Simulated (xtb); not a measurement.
xtb input (GFN-FF):

```bash
xtb mol.xyz --gfnff --opt tight --chrg 0 --uhf 0
```
mol.xyz:
```
2

Rb    -0.00000000    -0.00000000    -0.46082120
F      0.00000000     0.00000000     1.89448715
```

Output:

```
           -------------------------------------------------
          |                Calculation Setup                |
           -------------------------------------------------

          ==================== Thresholds ====================
          CN  :   150.00000
          rep :   500.00000
          disp:  2500.00000
          HB1 :   250.00000
          HB2 :   450.00000

          Pauling EN used:
          Z : 9  EN :  3.98
          Z :37  EN :  0.82
          electric field strengths (au): 0.000

           -------------------------------------------------
          |           Force Field Initialization            |
           -------------------------------------------------

          distances ...
          ----------------------------------------
          generating topology and atomic info file ...
          pair mat ...
          computing topology distances matrix with Floyd-Warshall algo ...
          making topology EEQ charges ...
          #fragments for EEQ constrain: 1
          ----------------------------------------
          generating topology and atomic info file ...
          pair mat ...
          computing topology distances matrix with Floyd-Warshall algo ...
          making topology EEQ charges ...
          #fragments for EEQ constrain: 1
          rings ...
          # BATM   0
          # H in HB   0

  atom   neighbors  erfCN metchar sp-hybrid imet pi  qest     coordinates
    1  Rb      1    0.98   0.00         0    1    0   0.318   -0.000000   -0.000000   -0.870826
    2  F       1    0.98   0.00         0    0    0  -0.318    0.000000    0.000000    3.580062

          #atoms :   2
          #bonds :   1
          #angl  :   0
          #tors  :   0
          #nmol  :   1
          #optfrag :   1
           -------------------------------------------------
          |                   G F N - F F                   |
          |          A general generic force-field          |
          |                  Version 1.0.3                  |
           -------------------------------------------------
          Number of HB bonds (bound hydrogen)     0
          Number of HB bonds (unbound hydrogen)   0
          Number of XB bonds                      0

 E+G (total)                   0 d,  0 h,  0 min,  0.000 sec
 distance/D3 list               ...        0 min,  0.000 sec (  0.932%)
 non bonded repulsion           ...        0 min,  0.000 sec ( 12.032%)
 dCN                            ...        0 min,  0.000 sec (  1.873%)
[...]

........................................................................
.............................. CYCLE    6 ..............................
........................................................................
     iter. time                 ...        0 min,  0.000 sec
 * total energy  :    -0.1397470 Eh     change       -0.8689438E-12 Eh
   gradient norm :     0.0000000 Eh/α   predicted    -0.5787035E-12 ( -33.40%)
   displ. norm   :     0.0000000 α      lambda       -0.2933862E-08
   maximum displ.:     0.0000000 α      in ANC's #1, #1, #1, ...

   *** GEOMETRY OPTIMIZATION CONVERGED AFTER 6 ITERATIONS ***

------------------------------------------------------------------------
 total energy gain   :        -0.0067143 Eh       -4.2133 kcal/mol
 total RMSD          :         0.1894319 a0        0.1002 Å
 total power (kW/mol):        -2.9380847 (step)********** (real)
------------------------------------------------------------------------

 ANCopt (total)                0 d,  0 h,  0 min,  0.001 sec
 optimizer setup                ...        0 min,  0.000 sec (  9.857%)
 model hessian                  ...        0 min,  0.000 sec (  2.173%)
 ANC generation                 ...        0 min,  0.000 sec ( 11.454%)
 coordinate transformation      ...        0 min,  0.000 sec (  2.269%)
 single point calculation       ...        0 min,  0.000 sec ( 10.290%)
 optimization log               ...        0 min,  0.000 sec (  9.255%)
 hessian update                 ...        0 min,  0.000 sec ( 21.634%)
 rational function              ...        0 min,  0.000 sec ( 14.028%)

================
 final structure:
================
2
 xtb: 6.7.1
Rb           0.00000000000000        0.00000000000000       -0.56106424843303
F            0.00000000000000        0.00000000000000        1.99473019843303
Note: The following floating-point exceptions are signalling: IEEE_DIVIDE_BY_ZERO IEEE_UNDERFLOW_FLAG IEEE_DENORMAL
normal termination of xtb

 Bond Distances (Angstroems)
 ---------------------------
Rb1-F2=2.5558        F2-Rb1=2.5558
 Rb F  Rav=2.5558 sigma=0.0000  Rmin=2.5558  Rmax=2.5558     1

 selected bond angles (degree)
 --------------------

 selected dihedral angles (degree)
 ---------------------------------

           -------------------------------------------------
          |                Final Singlepoint                |
           -------------------------------------------------
         :::::::::::::::::::::::::::::::::::::::::::::::::::::
         ::                     SUMMARY                     ::
         :::::::::::::::::::::::::::::::::::::::::::::::::::::
         :: total energy              -0.139746958003 Eh    ::
         :: gradient norm              0.000000000236 Eh/a0 ::
         ::.................................................::
         :: bond energy               -0.063064254702 Eh    ::
         :: angle energy               0.000000000000 Eh    ::
         :: torsion energy             0.000000000000 Eh    ::
         :: repulsion energy           0.000293973885 Eh    ::
         :: electrostat energy        -0.076819176357 Eh    ::
         :: dispersion energy         -0.000157500829 Eh    ::
         :: HB energy                  0.000000000000 Eh    ::
         :: XB energy                  0.000000000000 Eh    ::
         :: bonded atm energy          0.000000000000 Eh    ::
         :: external energy            0.000000000000 Eh    ::
         :: add. restraining           0.000000000000 Eh    ::
         :: total charge              -0.000000000000 e     ::
         :::::::::::::::::::::::::::::::::::::::::::::::::::::

           -------------------------------------------------
          |                Property Printout                |
           -------------------------------------------------

molecular dipole:
                 x           y           z       tot (Debye)
 q only:        0.000       0.000      -1.630       4.143
           -------------------------------------------------
          |                Geometry Summary                 |
           -------------------------------------------------

      molecular mass/u    :      104.4660668
   center of mass at/Å    :        0.0000000       0.0000000      -0.0962625
  moments of inertia/u·Å² :        0.0000000E+00   0.1015303E+03   0.1015303E+03
rotational constants/cm⁻¹ :             Infinity   0.1660355E+00   0.1660355E+00

 * 1 selected distances

     #   Z          #   Z                                           value/Å
     0   0          0   0                                         0.0000000 (max)

 * 0 distinct bonds (by element types)

   Z      Z             #   av. dist./Å        max./Å        min./Å

optimized geometry written to: xtbopt.xyz

           -------------------------------------------------
          | TOTAL ENERGY               -0.139746958003 Eh   |
          | GRADIENT NORM               0.000000000236 Eh/α |
           -------------------------------------------------
########################################################################
[WARNING] Runtime exception occurred
-1- gfnff_setup: Could not read topology file.
########################################################################

------------------------------------------------------------------------
------------------------------------------------------------------------
 total:
 SCF:
 ANC optimizer:
```
